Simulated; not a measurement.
Energy difference R1 → P1 + P2, each structure at its B3LYP-D3(BJ)/def2-SVP stationary point, reached from a drawn start (curvature not checked).
R1: C4F8 (SMILES FC1(F)C(F)(F)C(F)(F)C1(F)F), charge 0, multiplicity 1.
P1, C4F7 (SMILES F[C]1C(F)(F)C(F)(F)C1(F)F) (charge 0, multiplicity 2):
```xyz
11

F      0.00586     1.26613     1.85353
C      0.50477     0.61747     0.78789
F      1.84989     0.60045     0.89971
C     -0.02769     1.00398    -0.55840
F      0.15521     2.07890    -1.27620
C     -0.47330    -0.37341    -0.94519
F     -1.76448    -0.52741    -1.28342
F      0.28105    -0.98895    -1.88019
C     -0.11040    -0.80466     0.52237
F      0.76362    -1.80920     0.60345
F     -1.18445    -1.06321     1.27633
```
P2: F atom, charge 0, multiplicity 2.

P less R. No zero-point or thermal terms; singlets are restricted closed shells; open shells are unrestricted; no spin–orbit coupling.

Cores are frozen in the correlated methods.

Run with an electronic-structure code (Gaussian orbitals). All values are computed, each at the level named.

PBE/def2-TZVPP gives 115.33 kcal/mol for the reaction energy.

Question: How do the other levels lie against it? Give each less PBE: r2SCAN/def2-TZVPP, B3LYP/def2-TZVPP, wB97M-V/def2-TZVPP, MP2/cc-pVQZ, CCSD(T)/cc-pVDZ.

Answer: r2SCAN/def2-TZVPP -3.48; B3LYP/def2-TZVPP -5.59; wB97M-V/def2-TZVPP 1.05; MP2/cc-pVQZ 7.97; CCSD(T)/cc-pVDZ -8.14 kcal/mol. 2 of 5 lie above PBE; the widest gap is to CCSD(T)/cc-pVDZ.

The program is a first-principles code.
